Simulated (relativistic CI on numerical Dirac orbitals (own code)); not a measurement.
Radial Dirac CI calculation of Lv2+.

Command:

```sh
python run_levels.py task.json out
```

Input:

```
atom Lv  Z=116  charge=2  electrons=114
nucleus A=293  rms_radius_fm=6.1226
hamiltonian dirac-coulomb  breit=on  qed=on  c_scale=1.25
orbitals kli  potential=per-configuration
slater_scale 1
correlation none
mixing on
grid step=0.0125 r_max=107.9
scf mixing=0.4 start=green max_iterations=150 tolerance=2e-08 node_fill=0
configurations
  [Rn] 5f14 6d10 7s2 7p2
  [Rn] 5f14 6d10 7s2 7p 7d
end
```

Output:

```
SCF 1: [Rn] 5f14 6d10 7s2 7p2
 iter      energy (Ha)   residual   last orbital (Ha)
    1    -48475.517894   2.35e+00     -1.24939
    2    -48506.948777   1.06e+00     -0.89053
    3    -48510.805416   3.88e-01     -0.81042
    4    -48511.325861   6.93e-02     -0.82391
    5    -48511.337981   1.54e-02     -0.81643
    6    -48511.338542   5.57e-03     -0.81451
    7    -48511.339093   2.18e-03     -0.81601
    8    -48511.339028   1.22e-04     -0.81559
    9    -48511.339038   1.31e-05     -0.81558
   10    -48511.339038   2.70e-06     -0.81558
   11    -48511.339038   3.72e-07     -0.81558
   12    -48511.339038   3.90e-09     -0.81558
SCF 2: [Rn] 5f14 6d10 7s2 7p 7d
 iter      energy (Ha)   residual   last orbital (Ha)
    1    -48475.483324   2.35e+00     -0.63423
    2    -48506.542209   1.06e+00     -0.47670
    3    -48510.397299   3.88e-01     -0.44384
    4    -48510.916266   6.53e-02     -0.44688
    5    -48510.926801   1.63e-02     -0.44399
    6    -48510.927555   5.45e-03     -0.44270
    7    -48510.928017   2.04e-03     -0.44322
    8    -48510.927972   3.08e-04     -0.44304
    9    -48510.927982   6.01e-05     -0.44304
   10    -48510.927985   2.21e-06     -0.44305
   11    -48510.927985   6.98e-07     -0.44305
   12    -48510.927985   3.95e-09     -0.44305
orbital energies (Ha): 6s -6.2542  6p1/2 -4.8551  6p3/2 -3.7851  6d3/2 -1.8863  6d5/2 -1.7526  7s -1.2862  7p1/2 -0.9521  7p3/2 -0.8156
configuration averages (Ha): Dirac-Coulomb, Breit, QED
  7p2                         -48511.339038   51.837602   41.530600
  7p 7d                       -48510.927985   51.836776   41.530354
levels: no., configuration, term, J, E (cm-1), weight
   1 7p2                    3P   0                0.0  0.80
   2 7p2                    3P   1            24142.8  1.00
   3 7p2                    1D   2            29668.4  0.52
   4 7p2                    3P   2            59372.5  0.52
   5 7p2                    1S   0            72753.5  0.80
   6 7p 7d                  3F*  2           101064.2  0.76
   7 7p 7d                  3F*  3           107824.3  0.64
   8 7p 7d                  3P*  2           107897.4  0.43
   9 7p 7d                  3D*  1           109672.9  0.60
  10 7p 7d                  3F*  4           134656.5  1.00
  11 7p 7d                  1D*  2           135015.3  0.54
  12 7p 7d                  3D*  3           138456.1  0.63
  13 7p 7d                  3P*  0           140515.9  1.00
  14 7p 7d                  3P*  1           140734.6  0.74
lowest total energy -48418.150170 Ha
end: converged
```

Against the reference input this run has: node fill of the KLI weights 0, speed of light × 1.25. The reference run ends at -52049.114746 Ha with Breit and QED terms. With a changed speed of light or nuclear radius the levels are not those of the real ion, and the QED model is not rescaled.

With so few configurations and no correlation, terms lie too far apart (by 10 to 50 % or more near neutrality), their order can be wrong, and levels of other configurations are missing.

Run time about 0.59 s of CPU on one thread of Neoverse-N1 (shared host).
